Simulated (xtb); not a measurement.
xtb input:

```bash
xtb mol.xyz --gfn 2 --sp --chrg 0 --uhf 1
```
mol.xyz:
```
6

Si    -1.11042029    -0.08949484     0.26156597
P      1.07640026     0.11080290    -0.26180823
H     -1.90868884     0.17960327    -0.96650155
H     -1.44256787     0.94929489     1.27566173
H      1.17425847    -1.10142406    -0.99033351
H      1.57687840    -0.43658982     0.94637320
```

**Question.** Predict the final energy.

**Answer.** -6.22386 Eh (GFN2-xTB).
